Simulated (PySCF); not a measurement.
PySCF was given this input:
```python
from pyscf import gto, scf, mcscf, mrpt
import numpy

mol = gto.M(
    atom='''
C    -0.702211    1.238818   -1.076559
Si    1.082842    1.434083   -0.466217
C     1.879096   -0.295417   -0.154437
Si    0.741747   -1.447330    0.895291
C    -1.020692   -1.451563    0.194684
Si   -1.908548    0.268081    0.089206
H    -0.716244    0.772421   -2.060893
H    -1.178269    2.210886   -1.191033
H     1.887729    1.922647   -1.599586
H     1.134661    2.219214    0.764085
H     2.090948   -0.772037   -1.110052
H     2.836090   -0.172197    0.346091
H     1.332439   -2.768179    0.616896
H     0.753395   -1.001540    2.285937
H    -1.946976   -2.285356    1.071442
H    -1.034162   -1.913197   -0.791901
H    -1.958161    0.896973    1.407725
H    -3.227837    0.133443   -0.526250
''',
    basis='sto-3g',
    charge=1,
    spin=1,
    verbose=4,
)

mf = scf.ROHF(mol)
mf.kernel()
mc = mcscf.CASCI(mf, 5, 3)
mc.fix_spin_(ss=0.75)
mc.kernel()
occ = numpy.linalg.eigvalsh(mc.fcisolver.make_rdm1(mc.ci, mc.ncas, mc.nelecas))[::-1]
ss = mc.fcisolver.spin_square(mc.ci, mc.ncas, mc.nelecas)[0]
print('natural occupations', occ.round(4), ' <S^2>', round(ss, 4))
e2 = mrpt.NEVPT(mc).kernel()
print('E(NEVPT2) = %.10f' % (mc.e_tot + e2))
```

### Question
Estimate the NEVPT2 correction that PySCF with CASCI(3,5)+NEVPT2/STO-3G returns for this input.

### Answer
-0.3298 Eh

### Question
Estimate the nuclear repulsion energy that CASCI(3,5)+NEVPT2/STO-3G returns for this input.

### Answer
441.5401 Eh

### Question
What is the computed natural occupations of the active orbitals (CASCI(3,5)+NEVPT2/STO-3G)?

### Answer
2.00, 1.00, 0.00, 0.00, 0.00

### Question
Predict the SCF-reference Mulliken (on the basis functions themselves) charges in atom order from CASCI(3,5)+NEVPT2/STO-3G.

### Answer
C1 -0.44, Si2 0.75, C3 -0.40, Si4 0.74, C5 -0.36, Si6 0.75, H7 0.08, H8 0.09, H9 -0.08, H10 -0.12, H11 0.09, H12 0.09, H13 -0.07, H14 -0.11, H15 0.11, H16 0.09, H17 -0.12, H18 -0.10

These values belong to the state on which the SCF converged, which isn't shown to be the lowest.
